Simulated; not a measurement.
Consider the formal hydrolysis of the In–N bond: `C[O][In]([NH2])[SH]` + H₂O → `C[O][In]([OH])[SH]` + NH₃.

Isolated molecules relaxed with PBE0-D4/def2-TZVP; ΔE leaves out vibrations. CCSD(T)/CBS is the MP2 limit (def2-TZVPP, def2-QZVPP) plus CCSD(T) − MP2 in def2-TZVPP, frozen cores. This one scheme is used for every species. Functionals use def2-TZVPP. def2 core potentials past Kr. For In outer-core shells are correlated without core-valence functions, which leaves a few kJ/mol of doubt a bond. One conformer a species, not always the lowest.

`C[O][In]([NH2])[SH]`:

Z-matrix (Å, degrees):
```
C
O 1 1.400
H 1 1.100 2 112.9
H 1 1.096 2 108.6 3 -118.8
H 1 1.100 2 112.9 3 122.4
In 2 1.984 1 122.0 3 -61.6
S 6 2.376 2 117.3 1 0.2
N 6 2.008 2 115.6 1 174.5
H 7 1.344 6 92.2 2 -1.8
H 8 1.010 6 116.4 2 155.1
H 8 1.011 6 114.8 2 25.9
```

H₂O:

Z-matrix (Å, degrees):
```
O
H 1 0.960
H 1 0.960 2 105.1
```

`C[O][In]([OH])[SH]`:

Cartesian coordinates in Å:
```
C 1.426 -0.505 1.131
O 0.901 0.532 0.336
In -0.793 0.324 -0.648
O -1.722 -1.383 -0.278
S -1.549 2.050 -2.072
H 0.657 -1.139 1.589
H 2.092 -1.155 0.549
H 2.016 -0.058 1.939
H -2.560 -1.468 -0.739
H -0.467 2.802 -1.807
```

NH₃:

Cartesian coordinates in Å:
```
N -0.078 0.246 -0.114
H -0.621 -0.528 -0.479
H 0.895 0.039 -0.299
H -0.196 0.243 0.892
```

```csv
species,B2PLYP energy (Eh)
`C[O][In]([NH2])[SH]`,-759.68092
H₂O,-76.41329
`C[O][In]([OH])[SH]`,-779.56572
NH₃,-56.53655
```

(1) Work out ΔE.

Largest T1 diagnostic among the species: 0.016.

Results:

(1) ΔE = (-779.56572) + (-56.53655) − (-759.68092) − (-76.41329) = -0.00806 Eh = -5.1 kcal/mol. CCSD(T)/CBS gives -3.5 kcal/mol.

The D4 term adds +0.9 kcal/mol with B3LYP and +0.5 kcal/mol with PBE0; it sums over pairs of atoms, weighted by their polarisabilities, and B3LYP, whose exchange is more repulsive, gets the larger term. In def2-TZVPP, CCSD(T) changes the Hartree–Fock value by +1.6 kcal/mol (the triples alone add +0.0 kcal/mol) and MP2 changes it by +1.9 kcal/mol.

B3LYP here is the variant with VWN-RPA as its local correlation; programs differ in this.

Wall-clock times of runs on species here (3 to 11 atoms): PBE0-D4/def2-TZVPP single point (4 runs), 0.2 to 8.5 s each on 2 to 4 threads; PBE0-D4/def2-TZVP vibrational analysis (3 runs), 0.8 s to 6.7 min each on 2 to 4 threads; CCSD(T)/def2-TZVPP single point (4 runs), 0.3 s to 6.9 min each on 2 to 4 threads, plus one NVIDIA H100 GPU for one of the runs; PBE0-D4/def2-TZVP relaxation (4 runs), 0.8 s to 4 min each on 2 to 4 threads, plus one NVIDIA H100 GPU for one of the runs. The processor was AMD EPYC 7R13 (where recorded). Some hosts and some GPUs were shared with other jobs. The program was a development build.
